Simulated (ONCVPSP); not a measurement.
**Be (Z = 4): excitation energies, all-electron against ONCV**

- Element: Be
- Generator: ONCVPSP 4.0.1
- Type: optimised norm-conserving Vanderbilt (ONCV)
- Functional: PBE
- Relativity: scalar-relativistic
- Frozen core: [He]
- Valence charge: 2
- Reference configuration: 2s2
- Partial waves: 2s: rc 1.55 bohr, ncon 4, nbas 7, qcut 5.1 1/bohr, 2 projectors, debl 2.8 Ha; p scattering state at 0.45 Ha: rc 1.50 bohr, ncon 5, nbas 9, qcut 4.6 1/bohr, 2 projectors, debl 3.3 Ha; d scattering state at 0.06 Ha: rc 1.15 bohr, ncon 4, nbas 8, qcut 8 1/bohr, 2 projectors, debl 4 Ha
- Local potential: polynomial inside 1.10 bohr (lpopt 3, dvloc0 6 Ha)
- Core correction: Teter function, fcfact 3.5, rcfact 1.45

Energies are relative to the spin-unpolarised reference configuration 2s2; without spin polarisation the order of configurations can differ from experiment.

```
valence configuration  charge  ΔE all-electron (eV)  error AE − PS (meV)
                  2s1      +1                 9.551                  +11
                2s1.5    +0.5                 3.761                 +1.4
              2s1 2p1       0                 3.612                 +4.8
              2s0 2p1      +1                13.460                  +29
```

Levels in the configuration 2s1:

| level | all-electron (eV) | pseudo (eV) |
| --- | --- | --- |
| 2s | -13.700 | -13.663 |

Timing: the ONCVPSP run behind this took 6.4 s of wall time on one thread (processor not recorded).
